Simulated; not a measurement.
Program: an electronic-structure code. Geometries: PBE0-D4/def2-TZVP. ΔE: electronic, gas phase. CBS: MP2 limit from def2 TZ/QZ plus the TZ coupled-cluster correction, frozen cores. This one scheme is used for every species. DFT in def2-TZVPP. HSE06 is defined as in plane-wave codes. One conformer a species, not always the lowest.

`[AlH2][O]C=S` + CH₃NH₂ → `C[NH][AlH2]` + `OC=S`  (ligand exchange at the Al–O bond)

`[AlH2][O]C=S`:

Z-matrix (Å, degrees):
```
Al
O 1 1.725
H 1 1.577 2 116.7
H 1 1.569 2 114.9 3 -180.0
C 2 1.319 1 132.6 3 -0.0
S 5 1.612 2 125.1 1 180.0
H 5 1.097 2 114.2 1 0.0
```

CH₃NH₂:

Cartesian coordinates in Å:
```
C -0.200 -0.140 -0.513
N 0.282 -0.102 0.857
H -0.227 0.831 -1.030
H -1.211 -0.554 -0.530
H 0.429 -0.812 -1.100
H -0.295 0.508 1.422
H 1.222 0.269 0.894
```

`C[NH][AlH2]`:

Z-matrix (Å, degrees):
```
C
N 1 1.447
H 1 1.097 2 112.3
H 1 1.097 2 112.4 3 121.5
H 1 1.093 2 109.8 3 -119.2
Al 2 1.767 1 128.6 3 119.4
H 2 1.010 1 111.9 3 -60.6
H 6 1.584 2 117.5 1 179.9
H 6 1.584 2 117.5 1 0.1
```

`OC=S`:

Cartesian coordinates in Å:
```
O 0.030 -0.941 -0.357
C -0.077 0.342 -0.015
S -0.738 1.465 -0.953
H 0.457 -1.437 0.352
H 0.328 0.572 0.974
```

| level | ΔE (kJ/mol) | difference from CCSD(T)/CBS |
| --- | --- | --- |
| LDA (SPW92) | 24.8 | -15.8 |
| PBE-D4 | 30.5 | -10.1 |
| BLYP-D4 | 36.2 | -4.4 |
| HSE06-D4 | 35.6 | -5.0 |
| BHLYP-D4 | 46.1 | 5.5 |
| ωB97X-V | 39.5 | -1.1 |
| revPBE | 32.7 | -7.9 |
| PBE0 | 36.0 | -4.6 |
| r2SCANh | 37.2 | -3.4 |
| HF/def2-SVP | 50.5 | 9.9 |
| CCSD(T)/CBS | 40.6 | 0 |

Task: What do rigid-rotor, harmonic-oscillator terms from PBE0-D4/def2-TZVP frequencies (298.15 K, 1 bar) make of the CCSD(T)/CBS value? (Best estimate.)

Result: Computed: ΔZPE = +1.4 kJ/mol, ΔH = +40.2 kJ/mol, ΔS = -12 J/(mol·K), ΔG = +43.7 kJ/mol.

Largest T1 diagnostic among the species: 0.018.

From r2SCAN to r2SCAN0 (25 % exact exchange), in def2-TZVPP and without D4, ΔE moves by +3.6 kJ/mol. At CCSD(T), def2-SVP lies −4.2 kJ/mol from the extrapolated value and def2-TZVPP −0.9 kJ/mol.

CCSD(T)/CBS has its own doubt, a few kJ/mol and more with outer-core shells, so smaller differences from it don't rank the levels.

Wall-clock times of runs on species here (5 to 9 atoms): CCSD(T)/def2-SVP single point (4 runs), 0.6 to 1.5 s each; PBE0-D4/def2-TZVPP single point (4 runs), 1.1 to 2.5 s each; BHLYP-D4/def2-TZVPP single point (4 runs), 1.1 to 2.5 s each; HSE06-D4/def2-TZVPP single point, 2.8 s; CCSD(T)/def2-TZVPP single point (4 runs), 5 to 20 s each; PBE0-D4/def2-TZVP vibrational analysis (4 runs), 22 to 86 s each. They ran on 2 threads of AMD EPYC 9R45 or Intel Xeon Platinum 8259CL (where recorded). Some hosts were shared, so the times are rough. The program was a development build.
